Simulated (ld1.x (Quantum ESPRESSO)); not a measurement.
# C (Z = 6): excitation energies, all-electron against ultrasoft

C, ultrasoft, made with ld1.x (Quantum ESPRESSO) 7.5 (PBEsol, scalar-relativistic). Core [He], reference 2s2 2p2. Waves: 2s (bound): rcut 0.90, rcutus 1.15 bohr; 2s channel at -0.2 Ry: rcut 0.90, rcutus 1.15 bohr; 2p (bound): rcut 2.20, rcutus 2.70 bohr; 2p channel at 2.15 Ry: rcut 2.20, rcutus 2.70 bohr; 3d channel at 0.1 Ry: rcut 2.70, rcutus 2.90 bohr. Local part: all-electron potential smoothed inside 1.00 bohr (lloc = -1). Core correction: none. Augmentation charge: PSQ, radius 1.00 bohr.

Energies are relative to the spin-unpolarised reference configuration 2s2 2p2; without spin polarisation the order of configurations can differ from experiment.

Its overlap operator is not positive definite in a basis up to 400 Ry (lowest eigenvalue d -8.10), so the file is unfit for use: the generalised eigenproblem breaks down once the basis is large enough, and its test numbers describe a broken file.

| valence configuration | charge | ΔE all-electron (eV) | error AE − PS (meV) |
| --- | --- | --- | --- |
| 2s2 2p1 | +1 | 10.789 | +5.7 |
| 2s2 2p0 | +2 | 34.807 | +57 |
| 2s1 2p0 | +3 | 82.771 | +183 |
| 2s1 2p3 | 0 | 8.427 | +1.1 |
| 2s1 2p2 | +1 | 19.502 | +1.6 |
| 2s0 2p4 | 0 | 16.873 | +6.1 |
| 2s2 2p2.3 | -0.3 | -1.144 | +0.4 |

Levels in the configuration 2s1 2p2:

```csv
level,all-electron (eV),pseudo (eV)
2s,-25.728,-25.727
2p,-17.016,-17.013
```

The ghost test of this file was not conclusive.

The calculation behind this took 1 s of wall time on one thread (processor not recorded).
